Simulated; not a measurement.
Born–Oppenheimer molecular dynamics of F2H5W (8 atoms, charge 0, multiplicity 2). It starts at the highest image of a converged band. Of that band: The profile has 3 maxima (images 1, 4, 6) with wells between them (images 2, 5): this band takes more than one step, which may be the mechanism or a detour left from its start path. A vibrational analysis at the climbing image gives one clearly imaginary mode, 863i cm⁻¹: a first-order saddle point.

Method: UKS B3LYP-D4/def2-SVP.

```yaml
ensemble: NVE (velocity Verlet)
time_step: 0.5 fs
steps_asked: 139
starting_velocities_drawn_for: 300 K
seed: 9059
```

First frame:

```xyz
8
Properties=species:S:1:pos:R:3
W 0.374 -0.096 0.182
H -0.852 0.084 1.739
F 2.193 -0.071 0.518
H -0.392 1.357 -0.172
H -1.298 -0.373 0.987
H -0.135 -1.514 -0.588
H 0.097 0.084 -1.483
F 0.144 0.530 2.256
```

Q: How far do the bonds stretch over the last three quarters of this one trajectory? (Pairs bonded in most of those frames.)

A: 
| bond | mean (Å) | spread (Å) | shortest | longest |
| --- | --- | --- | --- | --- |
| W1–F3 | 1.861 | 0.039 | 1.81 | 1.92 |
| W1–H4 | 1.703 | 0.042 | 1.64 | 1.77 |
| W1–H5 | 1.735 | 0.034 | 1.69 | 1.84 |
| W1–H6 | 1.702 | 0.061 | 1.61 | 1.78 |
| W1–H7 | 1.693 | 0.011 | 1.68 | 1.71 |
| W1–F8 | 2.504 | 0.213 | 2.19 | 2.88 |
| H2–F8 | 0.953 | 0.041 | 0.90 | 1.07 |

Mean temperature of the second half: 611 K. The conserved energy stayed within 0.17 meV per atom of its start (net change 0.11 meV per atom), so the integration is sound. The kinetic energy rose, since the run started high on the potential surface and went downhill. It ends in pieces (FH + FH4W), so much of that is their flight and rotation, not heat. A run of 0.07 ps of so small a system gives no equilibrium averages.

Time of the run: 8.3 min on 2 threads of Arm Neoverse V1 (shared host), peak memory 0.22 GiB.
